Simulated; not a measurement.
Reactions of Cl2FHOSi (`O[Si](F)(Cl)Cl`).

Isolated molecules relaxed with PBE0-D4/def2-TZVP; ΔE leaves out vibrations. CBS: MP2 limit from def2 TZ/QZ plus the TZ coupled-cluster correction, frozen cores. This one scheme is used for every species, atoms too. Functionals use def2-TZVPP. Open shells (•) are unrestricted, without spin–orbit coupling. Spin–orbit coupling would lower the free atoms: a little for Cl, F, O, Si. One conformer a species, not always the lowest.

| reaction | PBE0-D4 (kJ/mol) | CCSD(T)/CBS(def2) (kJ/mol) |
| --- | --- | --- |
| `O[Si](F)(Cl)Cl` + CH₃SH → `O[Si](F)(Cl)CS` + HCl | 85 | 85 |
| `O[Si](F)(Cl)Cl` + HCl → `O[Si](Cl)(Cl)Cl` + H–F | 44 | 50 |
| `O[Si](F)(Cl)Cl` → 2 Cl• + F• + H• + O• + Si• | 2318 | 2358 |
| `O[Si](F)(Cl)Cl` + `O[SiH2]S` → `O[SiH2]S[Si](F)(Cl)Cl` + H₂O | 34 | 41 |
| `O[Si](F)(Cl)Cl` + `C[SiH2]C[SiH2]O` → `O[SiH2]C[Si](O)(Cl)Cl` + `C[SiH2]F` | -21 | -21 |
| `O[Si](F)(Cl)Cl` + H₂S → `F[Si](S)(Cl)Cl` + H₂O | 44 | 51 |
| `O[Si](F)(Cl)Cl` + CH₃NH₂ → `CN[Si](O)(F)Cl` + HCl | 22 | 19 |
| `O[Si](F)(Cl)Cl` + `C=CCO[SiH3]` → `C=C[Si](O)(Cl)Cl` + `FCO[SiH3]` | 144 | 156 |
| `O[Si](F)(Cl)Cl` + `O[SiH2][SiH](Cl)Cl` → `O[SiH2][Si](O)(Cl)Cl` + `F[SiH](Cl)Cl` | 2 | 2 |
| `O[Si](F)(Cl)Cl` + CH₃OH → `CO[Si](F)(Cl)Cl` + H₂O | -4 | -8 |

Largest T1 diagnostic: 0.012, for Si•.

Wall-clock times of runs on species here: PBE0-D4/def2-TZVP vibrational analysis (17 runs), 0.8 s to 3.1 min each. They ran on 2 to 4 threads of various AMD EPYC, Arm Neoverse and Intel Xeon processors (where recorded), plus one NVIDIA H100 GPU for one of the runs. Some shared hosts and GPUs; development build.
